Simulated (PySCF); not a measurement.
# Finite-field polarisability of Ru⁺ (ruthenium, charge +1)

[Kr] 4d7, high-spin 4F determinant. All numbers are calculated (PySCF 2.14, a scalar-relativistic core potential, in aug-cc-pVDZ-PP with ECP28MDF). Frozen: 4s2 4p6. Energy changes in a uniform field (μhartree):

```csv
axis,F (au),HF,MP2,CCSD,CCSD(T)
x,0.004,-99.661,-108.228,-108.646,-110.521
x,0.008,-398.877,-433.248,-434.937,-442.466
y,0.004,-99.661,-108.228,-108.646,-110.521
y,0.008,-398.877,-433.248,-434.937,-442.466
z,0.004,-99.680,-108.257,-108.677,-110.553
z,0.008,-399.188,-433.725,-435.469,-443.046
```

Task: Derive α along x at CCSD(T) from the two fields.

Result: With ΔE = −αF²/2 − γF⁴/24, α = −(16 ΔE(F) − ΔE(2F))/(6F²) = 13.81 bohr³.

Task: And the mean polarisability at each level?

Result: HF 12.46, MP2 13.52, CCSD 13.58, CCSD(T) 13.81 bohr³.

A double-zeta set is small for polarisabilities.
